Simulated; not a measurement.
Input:
A basis named .json is the Basis Set Exchange file of that set.

Input:
```yaml
crystal:
  periodic: [false, false, false]
  atoms:
    - {symbol: C, position_ang: [-1.50786671, 0.27561986, 0.32171197]}
    - {symbol: C, position_ang: [-0.60756637, -0.99389850, 0.24473001]}
    - {symbol: C, position_ang: [0.56765462, -0.06248254, 0.12437862]}
    - {symbol: C, position_ang: [-0.29290237, 1.14793440, -0.11540677]}
    - {symbol: N, position_ang: [1.77998242, -0.34542982, -0.49913419]}
    - {symbol: H, position_ang: [-1.84526354, 0.49527743, 1.33328089]}
    - {symbol: H, position_ang: [-2.36519482, 0.28883625, -0.34876381]}
    - {symbol: H, position_ang: [-0.78966714, -1.58609173, -0.66378230]}
    - {symbol: H, position_ang: [-0.63863539, -1.67466067, 1.10034406]}
    - {symbol: H, position_ang: [-0.09190223, 2.04680438, 0.47460129]}
    - {symbol: H, position_ang: [-0.34453028, 1.44383475, -1.17324687]}
    - {symbol: H, position_ang: [2.21042858, -1.21136880, -0.20398005]}
    - {symbol: H, position_ang: [2.44897288, 0.41233787, -0.47699691]}
basis:
  gaussian:
    orbitals: cc-pVTZ
    fitting: {mean_field: def2-universal-jkfit, correlation: cc-pVTZ-RIFIT.json}
magnetization: {spin_polarized: true, initial_magnetization: 1}
correlation: {method: mp2, electrons: outside_noble_gas}
```

Task: What final total energy does it print?

Result: -211.44267 Eh (RI-MP2/cc-pVTZ). The basis has 262 functions.

It need not be the lowest isomer of its formula.
